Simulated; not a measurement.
Ionisation ladder of lawrencium, from Lr XXIII to Lr XLIV. Each ion is in the ground configuration listed by NIST, and IE = E(next ion) - E(this ion). Calculated with a radial shooting solver on a logarithmic mesh with Libxc functionals: non-relativistic Kohn-Sham, LDA (Slater exchange, Perdew-Wang correlation), spin-unpolarised, spherical densities, point nucleus; relativity is left out, which matters for an element this heavy.

| species | configuration | E (hartree) | IE, Delta-SCF (eV) | -e(HOMO) (eV) | HOMO | <r> HOMO (bohr) | IE, NIST (eV) | kind | error (eV) |
|---|---|---|---|---|---|---|---|---|---|
| Lr XXIII | [Hg] 5f1 | -33380.4548 | 452.87 | 442.40 | 6s | 1.07 | 510 | theory | -57.1 |
| Lr XXIV | [Xe] 4f14 5d10 5f1 6s1 | -33363.8121 | 473.67 | 463.32 | 6s | 1.06 | 540 | theory | -66.3 |
| Lr XXV | [Xe] 4f14 5d10 5f1 | -33346.4050 | 564.17 | 548.04 | 5f | 0.700 | 560 | theory | +4.2 |
| Lr XXVI | [Xe] 4f14 5d10 | -33325.6723 | 756.98 | 739.53 | 5d | 0.643 | 745 | theory | +12.0 |
| Lr XXVII | [Xe] 4f14 5d9 | -33297.8538 | 792.13 | 774.49 | 5d | 0.638 | 779 | theory | +13.1 |
| Lr XXVIII | [Xe] 4f14 5d8 | -33268.7436 | 827.66 | 809.83 | 5d | 0.633 | 814 | theory | +13.7 |
| Lr XXIX | [Xe] 4f14 5d7 | -33238.3278 | 863.55 | 845.54 | 5d | 0.629 | 852 | theory | +11.6 |
| Lr XXX | [Xe] 4f14 5d6 | -33206.5929 | 899.81 | 881.62 | 5d | 0.624 | 888 | theory | +11.8 |
| Lr XXXI | [Xe] 4f14 5d5 | -33173.5254 | 936.43 | 918.06 | 5d | 0.619 | 922 | theory | +14.4 |
| Lr XXXII | [Xe] 4f14 5d4 | -33139.1124 | 973.39 | 954.85 | 5d | 0.615 | 985 | theory | -11.6 |
| Lr XXXIII | [Xe] 4f14 5d3 | -33103.3410 | 1010.7 | 991.99 | 5d | 0.611 | 1020 | theory | -9.3 |
| Lr XXXIV | [Xe] 4f14 5d2 | -33066.1987 | 1048.3 | 1029.5 | 5d | 0.606 | 1061 | theory | -12.7 |
| Lr XXXV | [Xe] 4f14 5d1 | -33027.6735 | 1086.3 | 1067.2 | 5d | 0.602 | 1098 | theory | -11.7 |
| Lr XXXVI | [Xe] 4f14 | -32987.7535 | 1253.9 | 1234.2 | 5p | 0.584 | 1280 | theory | -26.1 |
| Lr XXXVII | [Kr] 4d10 4f14 5s2 5p5 | -32941.6750 | 1293.3 | 1273.5 | 5p | 0.581 | 1320 | theory | -26.7 |
| Lr XXXVIII | [Kr] 4d10 4f14 5s2 5p4 | -32894.1475 | 1332.9 | 1313.1 | 5p | 0.577 | 1360 | theory | -27.1 |
| Lr XXXIX | [Kr] 4d10 4f14 5s2 5p3 | -32845.1635 | 1372.7 | 1352.8 | 5p | 0.574 | 1410 | theory | -37.3 |
| Lr XL | [Kr] 4d10 4f14 5s2 5p2 | -32794.7161 | 1412.7 | 1392.7 | 5p | 0.571 | 1570 | theory | -157.3 |
| Lr XLI | [Kr] 4d10 4f14 5s2 5p1 | -32742.8006 | 1452.7 | 1432.7 | 5p | 0.568 | 1620 | theory | -167.3 |
| Lr XLII | [Kr] 4d10 4f14 5s2 | -32689.4148 | 1564.9 | 1544.7 | 5s | 0.559 | 1760 | theory | -195.1 |
| Lr XLIII | [Kr] 4d10 4f14 5s1 | -32631.9074 | 1604.7 | 1584.9 | 5s | 0.556 | 1810 | theory | -205.3 |
| Lr XLIV | [Kr] 4d10 4f14 | -32572.9346 | 2209.7 | 2170.0 | 4f | 0.274 | 2010 | theory | +199.7 |

Reference values: NIST Atomic Spectra Database (exp. = measured, semi-emp. = semi-empirical, theory = theoretical value adopted there). The ionisation energy per charge of the ion left behind rises most, in proportion, at Lr XLIV ([Kr] 4d10 4f14), from 37.319 to 50.220 eV. Relativity is left out here, which matters for elements this heavy. Spin polarisation and multiplet splitting are left out, so open shells lie too high by an amount that depends on their filling.

Beside tabulated values, note that spin-unpolarised runs miss the spin-polarisation part of the exchange energy of open shells.

Timing: 23 timed runs behind this needed 0.08 to 0.12 s of wall time each (median 0.1 s), on one thread (processor not recorded).
